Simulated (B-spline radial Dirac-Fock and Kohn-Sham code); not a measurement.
**Two-hole binding energies of Pa⁶⁰⁺**

System: Pa⁶⁰⁺ in the configuration [Ar] 3d10 4s2 4p1.

Input of the calculation (task.json; shells as n, l, electrons):

```json
{"items": [{
  "Z": 91,
  "q": 60,
  "cfg": [[1, 0, 2], [2, 0, 2], [2, 1, 6], [3, 0, 2], [3, 1, 6], [3, 2, 10], [4, 0, 2], [4, 1, 1]],
  "A": 231,
  "rrms": 5.6995,
  "do": ["binding", "quiet", "double"]
}]}
```

Launch: `python xray_run.py task.json out`

The computed values come from a radial B-spline solver: Dirac-Fock ΔSCF + Breit + QED. U is the two-hole binding energy less the two single-hole energies, the effective repulsion of the holes after relaxation. Each two-hole energy is an average over J within one jj subconfiguration.

```
          holes  E(a) (eV)  E(b) (eV)  E(ab) (eV)  U (eV)
           1s⁻²   116296.1   116296.1    234662.8  2070.6
   1s⁻¹ 3p1/2⁻¹   116296.1     8450.5    125010.1   263.5
   1s⁻¹ 3p3/2⁻¹   116296.1     7577.6    124094.8   221.0
   1s⁻¹ 3d5/2⁻¹   116296.1     6878.5    123383.8   209.1
   2s⁻¹ 2p3/2⁻¹    24741.1    20355.4     45445.3   348.8
   2s⁻¹ 3d3/2⁻¹    24741.1     7056.8     32008.9   211.0
2p1/2⁻¹ 3p3/2⁻¹    23955.3     7577.6     31732.1   199.2
2p1/2⁻¹ 3d3/2⁻¹    23955.3     7056.8     31222.9   210.9
2p1/2⁻¹ 3d5/2⁻¹    23955.3     6878.5           ?       ?
   2p3/2⁻¹ 3s⁻¹    20355.4     8796.8     29349.2   197.0
2p3/2⁻¹ 3p1/2⁻¹    20355.4     8450.5     29017.0   211.1
        3d3/2⁻²     7056.8     7056.8     14283.3   169.6
3d3/2⁻¹ 3d5/2⁻¹     7056.8     6878.5     14103.7   168.3
        3d5/2⁻²     6878.5     6878.5     13921.9   164.9
```

Q: Give the missing two-hole energy and U.

A: E(ab) = 31041.7 eV and U = 207.9 eV.
